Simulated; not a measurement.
Reactions of C3H9BSi (`C=C([SiH3])BC`).

Isolated molecules relaxed with PBE0-D4/def2-TZVP; ΔE leaves out vibrations. CBS: MP2 limit from def2 TZ/QZ plus the TZ coupled-cluster correction, frozen cores. This one scheme is used for every species. Functionals use def2-TZVPP. One conformer a species, not always the lowest.

```json
{"reaction": "`C=C([SiH3])BC` + `[NH2][AlH2]` → `C=C([SiH3])[NH][AlH2]` + `BC`", "B2PLYP (kcal/mol)": "17.5", "PBE0-D4 (kcal/mol)": "16.5", "ωB97X-V (kcal/mol)": "16.8"}
{"reaction": "`C=C([SiH3])BC` + `CCS` → `CBSCC` + `C=C[SiH3]`", "B2PLYP (kcal/mol)": "-18.6", "PBE0-D4 (kcal/mol)": "-18.5", "ωB97X-V (kcal/mol)": "-17.8"}
{"reaction": "`C=C([SiH3])BC` + `NBF` → `C=C([SiH3])NBF` + `BC`", "B2PLYP (kcal/mol)": "17.5", "PBE0-D4 (kcal/mol)": "17.0", "ωB97X-V (kcal/mol)": "16.7"}
{"reaction": "`C=C([SiH3])BC` → `BC(=C)C[SiH3]`", "B2PLYP (kcal/mol)": "11.1", "PBE0-D4 (kcal/mol)": "11.3", "ωB97X-V (kcal/mol)": "10.9"}
```

Q: Give the CCSD(T)/CBS values in the same order. (Estimate.)

A: the program gave: 18.5, -18.2, 18.2, 11.0 kcal/mol.

Largest T1 diagnostic: 0.013, for `C=C([SiH3])[NH][AlH2]`.

Wall times of runs on species here (6 to 14 atoms): PBE0-D4/def2-TZVPP single point (10 runs), 0.45 to 6 s each; CCSD(T)/def2-TZVPP single point (10 runs), 3.1 s to 17 min each. They ran on 2 to 4 threads of various AMD EPYC, Arm Neoverse and Intel Xeon processors (where recorded). Some hosts were shared, so the times are rough. The program was a development build.
